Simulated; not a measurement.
Results of a calculation; reference values are marked as such.
Problem. These are the eigenvalues of the occupied orbitals of an atom or ion with whole-number occupations (hartree). Level of theory: scalar-relativistic Kohn-Sham, PBE, spin-polarised, spherical densities, finite nucleus; Fermi nuclear charge, rms radius of each element as measured or else 0.836 A^(1/3) + 0.57 fm (a radial shooting solver on a logarithmic mesh with Libxc functionals).

1s up: -5239.205
1s down: -5239.205
2s up: -1012.617
2s down: -1012.616
2p up: -814.0970
2p down: -814.0965
3s up: -262.4638
3s down: -262.4535
3p up: -208.3850
3p down: -208.3740
3d up: -167.3333
3d down: -167.3245
4s up: -70.13297
4s down: -70.12631
4p up: -52.52725
4p down: -52.52172
4d up: -36.88629
4d down: -36.88007
4f up: -21.06958
4f down: -21.05967
5s up: -16.27608
5s down: -16.24562
5p up: -10.63602
5p down: -10.59730
5d up: -5.28761
5d down: -5.24282
6s up: -2.46679
6s down: -2.42691
6p up: -1.18126
6p down: -1.14920
5f up: -0.45382
5f down: -0.40973
7s up: -0.36430

Which element is it, and in what charge state? The configuration may be excited. Open shells, if any, are filled with parallel spins first.

Solution. Z = 100, fermium, charge +1: Fm+ in [Rn] 5f12 7s1. The list shows which subshells hold electrons but not how many an open one holds; the 1s level, -5239.2 hartree, gives Z - s = 102.4 by -(Z - s)^2/2, which with screening and relativity narrows Z to a few neighbours, and the depths of the outer levels then fix element, charge and occupations together.

The calculation behind this took 0.43 s on one thread (processor not recorded).
